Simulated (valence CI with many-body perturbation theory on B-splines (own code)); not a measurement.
Energy levels of Fl⁴¹⁺

Calculated by valence CI with perturbative core correlation (CI+MBPT): five valence electrons over a frozen Dirac-Fock core [Xe] 4f14, a basis of 7 s, 7 p, 8 d, 6 f, 4 g, 1 h functions for each j, with the one-electron correlation potential Σ1 (screened to all orders), the two-electron term Σ2, the three-electron term Σ3, Breit, model QED; selected single and double excitations, second order for the rest, scaled by the run's own slope (own B-spline code, finite nucleus).

The last digits are not significant, and no measured levels were compared; by estimate large intervals hold to a few tenths of a per cent, small ones and those within an open d or f shell to about a per cent. Among the levels kept, up to 280 cm⁻¹ of a level comes from second order outside the variational space, and about a tenth of that is noise between levels of different J, which matters for small intervals. The list stops below the first excitations out of the core. Only levels of the ground parity were solved; by the run's estimate the other parity begins above the list, which can be wrong where configurations are misplaced. The start configuration was taken from a lighter ion of the sequence.

Levels 1 to 33 of 33, with energies above the lowest level, (5d3/2^4 5d5/2) J=5/2. "Leading %" is the weight of the configuration and term that name the level; weights of strongly mixed levels are sums over their largest components and can fall short, so below about 35 % the name and the second component can differ from the true leading terms, or belong to a minority configuration. In the jj column 3d3/2^4 stands for four electrons in 3d with j = 3/2. Lifetimes count E1, E2, E3, M1 and M2 decay at the calculated energies, and are blank where another channel may lead or the interval is too uncertain; long ones can be off by a factor of two.

| No. | Configuration | Term | J | E (cm⁻¹) | Leading % | g | Lifetime | Leading jj |
| --- | --- | --- | --- | --- | --- | --- | --- | --- |
| 1 | 5d5 | 2D | 5/2 | 0 | 28 | 1.236 |  | 5d3/2^4 5d5/2 (99 %) |
| 2 | 5d5 | 6S | 5/2 | 318620 | 30 | 1.327 | 1.05 μs | 5d3/2^3 5d5/2^2 (98 %) |
| 3 | 5d5 | 4G | 7/2 | 349210 | 29 | 1.176 | 2.33 μs | 5d3/2^3 5d5/2^2 (100 %) |
| 4 | 5d5 | 4D | 3/2 | 353640 | 38 | 1.121 | 1.15 μs | 5d3/2^3 5d5/2^2 (99 %) |
| 5 | 5d5 | 2H | 11/2 | 357070 | 47 | 1.096 |  | 5d3/2^3 5d5/2^2 (99 %) |
| 6 | 5d5 | 2G | 9/2 | 369330 | 37 | 1.133 | 603 μs | 5d3/2^3 5d5/2^2 (99 %) |
| 7 | 5d5 | 2D | 5/2 | 378880 | 40 | 1.123 | 56.4 μs | 5d3/2^3 5d5/2^2 (98 %) |
| 8 | 5d5 | 2F | 7/2 | 389590 | 40 | 1.058 | 68.5 μs | 5d3/2^3 5d5/2^2 (99 %) |
| 9 | 5d5 | 2S | 1/2 | 390420 | 36 | 1.709 | 193 μs | 5d3/2^3 5d5/2^2 (98 %) |
| 10 | 5d5 | 2D | 3/2 | 438830 | 66 | 0.812 | 16.4 μs | 5d3/2^3 5d5/2^2 (98 %) |
| 11 | 5d5 | 6S | 5/2 | 664240 | 40 | 1.350 | 563 ns | 5d3/2^2 5d5/2^3 (98 %) |
| 12 | 5d5 | 4D | 7/2 | 689320 | 52 | 1.214 | 957 ns | 5d3/2^2 5d5/2^3 (100 %) |
| 13 | 5d5 | 4G | 11/2 | 694360 | 51 | 1.099 | 1.43 μs | 5d3/2^2 5d5/2^3 (99 %) |
| 14 | 5d5 | 4G | 9/2 | 697620 | 65 | 1.147 | 1.43 μs | 5d3/2^2 5d5/2^3 (99 %) |
| 15 | 5d5 | 4D | 1/2 | 706830 | 79 | 0.416 | 764 ns | 5d3/2^2 5d5/2^3 (99 %) |
| 16 | 5d5 | 2I | 13/2 | 711450 | 100 | 1.073 | 7.18 μs | 5d3/2^2 5d5/2^3 (100 %) |
| 17 | 5d5 | 4P | 3/2 | 713470 | 54 | 1.161 | 605 ns | 5d3/2^2 5d5/2^3 (99 %) |
| 18 | 5d5 | 2F | 5/2 | 715280 | 42 | 1.020 | 1.04 μs | 5d3/2^2 5d5/2^3 (99 %) |
| 19 | 5d5 | 2H | 9/2 | 732800 | 52 | 1.108 | 958 ns | 5d3/2^2 5d5/2^3 (100 %) |
| 20 | 5d5 | 2G | 7/2 | 737620 | 61 | 0.988 | 2.94 μs | 5d3/2^2 5d5/2^3 (100 %) |
| 21 | 5d5 | 4F | 5/2 | 740530 | 66 | 1.057 | 870 ns | 5d3/2^2 5d5/2^3 (99 %) |
| 22 | 5d5 | 2D | 3/2 | 740700 | 81 | 0.871 | 2.24 μs | 5d3/2^2 5d5/2^3 (98 %) |
| 23 | 5d5 | 4P | 1/2 | 757260 | 51 | 1.740 | 1.26 μs | 5d3/2^2 5d5/2^3 (96 %) |
| 24 | 5d5 | 2G | 7/2 | 760810 | 49 | 1.032 | 1.82 μs | 5d3/2^2 5d5/2^3 (99 %) |
| 25 | 5d5 | 2G | 9/2 | 783060 | 81 | 1.105 | 3.36 μs | 5d3/2^2 5d5/2^3 (99 %) |
| 26 | 5d5 | 2P | 3/2 | 817380 | 74 | 1.183 | 3.15 μs | 5d3/2^2 5d5/2^3 (99 %) |
| 27 | 5d5 | 2D | 5/2 | 831430 | 82 | 1.181 | 2.07 μs | 5d3/2^2 5d5/2^3 (98 %) |
| 28 | 5d5 | 4P | 5/2 | 1042100 | 33 | 1.269 | 394 ns | 5d3/2 5d5/2^4 (98 %) |
| 29 | 5d5 | 2F | 7/2 | 1068500 | 28 | 1.185 | 566 ns | 5d3/2 5d5/2^4 (99 %) |
| 30 | 5d5 | 4D | 3/2 | 1073900 | 33 | 1.037 | 458 ns | 5d3/2 5d5/2^4 (99 %) |
| 31 | 5d5 | 2H | 11/2 | 1076500 | 53 | 1.080 | 742 ns | 5d3/2 5d5/2^4 (99 %) |
| 32 | 5d5 | 2G | 9/2 | 1090800 | 47 | 1.122 | 790 ns | 5d3/2 5d5/2^4 (99 %) |
| 33 | 5d5 | 2D | 5/2 | 1102000 | 54 | 1.113 | 736 ns | 5d3/2 5d5/2^4 (98 %) |

The ionisation energy to 5d4 3P_0 of the next ion comes out as 1526.3 eV. All 33 levels together are meant to be complete up to 1102400 cm⁻¹.

The run behind this took 2.4 min of wall time on one thread of Arm Neoverse V2. The host was shared, so the time is rough.
